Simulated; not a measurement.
Problem. All-electron atom: Bk4+ in [Rn] 5f7. Calculated with a radial shooting solver on a logarithmic mesh with Libxc functionals: scalar-relativistic Kohn-Sham, LDA (Slater exchange, Perdew-Wang correlation), spin-unpolarised, spherical densities, finite nucleus; Fermi nuclear charge, rms radius 5.82 fm (estimated from 0.836 A^(1/3) + 0.57 fm). Some entries of the table are withheld. Estimate them.

orbital  occ.  eigenvalue (eV)  r(max) (bohr)
1s          2        -132009.3       0.007367
2s          2        -25237.17        0.04447
2p          6        -20583.29        0.03858
3s          2        -6514.345         0.1263
3p          6        -5238.186         0.1304
3d         10        -4215.725         0.1068
4s          2        -1743.684            (1)
4p          6        -1327.477         0.3023
4d         10        -938.7411         0.3048
4f         14        -537.9283         0.2616
5s          2        -432.0341         0.5738
5p          6        -299.2640         0.6402
5d         10        -167.8729         0.7162
6s          2         -97.6954            (2)
6p          6         -64.6888          1.428
5f          7         -47.8286         0.8815

Solution. 
(1) 4s r(max) (bohr): 0.2804
(2) 6s r(max) (bohr): 1.197

Time and hardware: the calculation behind this took 0.21 s (wall time) on one thread (processor not recorded).
